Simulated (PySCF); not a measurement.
The aim was a calculation of I$_{2}$, charge -1, doublet, at a GFN2-xTB geometry (a state made from the parent by changing its charge; the spin is typed, not shown lowest) (all electrons, no relativity) with HF/3-21G (PySCF).

The PySCF input:
```python
from pyscf import gto, scf

mol = gto.Mole()
mol.atom = '''
    I    -0.00000000   -0.00000000   -1.70776989
    I     0.00000000    0.00000000    1.70776989
'''
mol.basis = '3-21g'
mol.spin = 1
mol.verbose = 4
mol.build()

mf = scf.UHF(mol)
mf.kernel()
```

It wrote (shortened):

```
Traceback (most recent call last):
  File "input.py", line 11, in <module>
  File "site-packages/pyscf/gto/mole.py", line 2604, in build
  File "site-packages/pyscf/gto/mole.py", line 2392, in nelec
RuntimeError: Electron number 106 and spin 1 are not consistent
Note mol.spin = 2S = Nalpha - Nbeta, not 2S+1
```

Question: Find the mistake and give the fix.

Answer: The charge was left out. The program stops before any SCF cycle: `RuntimeError: Electron number 106 and spin 1 are not consistent`. Mend: charge=-1.
```diff
 mol.basis = '3-21g'
+mol.charge = -1
 mol.spin = 1
```
The mended run converges to -13774.71304 Eh.
